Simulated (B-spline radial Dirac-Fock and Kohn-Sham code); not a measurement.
**Run log: Am⁺**

ΔSCF core binding energies without Breit or QED terms, calculated with a B-spline atomic structure program. Keys: rel is the Hamiltonian (dirac, or spin-free x2c and nr, where L3 and M5 stand for the whole 2p and 3d shells), method is hf or an exchange,correlation pair (spin-unpolarised, also for the hole states), nuc the nuclear model, radius_factor scales its radius, rmax is the box in bohr, h the logarithmic mesh step, order the B-spline order, points the quadrature points per cell, c_factor scales the speed of light, and damp, ndamp, maxit and tol steer the iteration. The run stops when the commutator error falls below 10·tol·max(1, Z/10), or the numerical noise floor, and the energy has settled to about 1e-8 Ha; the virial ratio is −V/T.

Input (task.json):

```json
{"items": [{"Z": 95, "q": 1, "cfg": [[1, 0, 2], [2, 0, 2], [2, 1, 6], [3, 0, 2], [3, 1, 6], [3, 2, 10], [4, 0, 2], [4, 1, 6], [4, 2, 10], [4, 3, 14], [5, 0, 2], [5, 1, 6], [5, 2, 10], [5, 3, 7], [6, 0, 2], [6, 1, 6], [7, 0, 1]], "A": 243, "rrms": 5.9048, "do": "settings", "holes": ["K", "L3", "M5"],
  "settings": [{"rel": "dirac", "method": "wc,pbe", "nuc": "fermi", "radius_factor": 1.0, "rmax": 45.0, "h": 0.3, "order": 8, "points": 10, "c_factor": 1.0, "maxit": 60, "damp": 0.5, "ndamp": 3, "tol": 1e-08}]}]}
```

Command: `python xray2_run.py task.json out`

Ground-state iterations:

```
iter   energy (Ha)        error
   1   -30476.22444686  3.94e+00
   2   -30484.66138405  7.20e-01
   3   -30493.40705120  1.71e-01
   4   -30493.97064429  4.79e-02
   5   -30494.02347689  3.37e-02
   6   -30494.04073061  1.10e-02
   7   -30494.04090489  9.22e-03
   8   -30494.04346341  1.32e-03
   9   -30494.04350944  2.95e-05
  10   -30494.04350947  7.44e-07
```

The ground state converged in 10 iterations, with total energy -30494.04351 Ha, virial ratio 1.80343 and highest orbital energy -8.22 eV. ΔSCF binding energies: K (1s) 125887.5 eV, L3 (2p3/2) 18526.1 eV, M5 (3d5/2) 3881.0 eV.
